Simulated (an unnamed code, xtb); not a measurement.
# Isomers of CH9FGe2N2 in order of energy

4 gas-phase structures of CH9FGe2N2, from a drawn sample of its isomers (lower ones may exist). Each was relaxed with GFN2-xTB; where two conformers were screened, the lower at r2SCAN-D4/def2-SVP is listed:

A. `C[NH][Ge@H]([F])[GeH2][NH2]`, a singlet
B. `C[NH][GeH2][Ge@H]([NH2])[F]`, a singlet
C. `C[NH][Ge@H]([NH2])[GeH2][F]`, a singlet
D. `C[NH][GeH2][NH][GeH2][F]`, a singlet

Estimate their order in r2SCAN-D4/def2-SVP energy at these geometries, lowest first.

Calculated order at r2SCAN-D4/def2-SVP: D (0.0), B (0.7), A (1.0), C (3.4) kcal/mol. Less than 1 kcal/mol parts D and B; B and A, so the order within those pairs means little.

Energies above the lowest of each column, in kcal/mol; the last columns are at B3LYP/def2-SVP geometries:

```csv
structure,GFN2-xTB,HF/STO-3G,r2SCAN-D4/def2-SVP,B3LYP/def2-SVP,CCSD(T)/def2-SVP + ΔMP2/def2-TZVPP
D,3.7,0.0,0.0,0.7,0.0
B,0.0,8.2,0.7,0.0,0.9
A,0.7,8.7,1.0,0.5,0.9
C,2.6,10.7,3.4,2.8,3.5
```

CCSD(T)/def2-SVP + ΔMP2/def2-TZVPP has A and B and D within 1 kcal/mol of each other at the bottom, and every level picks one of them. CCSD(T)/def2-SVP + ΔMP2/def2-TZVPP orders those it was run on as D (0.0), A (0.9), B (0.9), C (3.5) kcal/mol. Less than 1 kcal/mol parts D and A; A and B, so the order within those pairs means little. Flexible structures stand in one conformer each, not always the lowest. ΔMP2 is the change of the MP2 energy from the smaller to the larger basis.

Over these structures GFN2-xTB departs from r2SCAN-D4/def2-SVP by 1.6 kcal/mol on average once a common shift is removed. The r2SCAN-D4/def2-SVP energy: about 2.2 s on a shared host (unnamed code).

Hardware for the timed runs behind this: 4 threads of Arm Neoverse V2. The machines were shared, and the unnamed code was a development build.
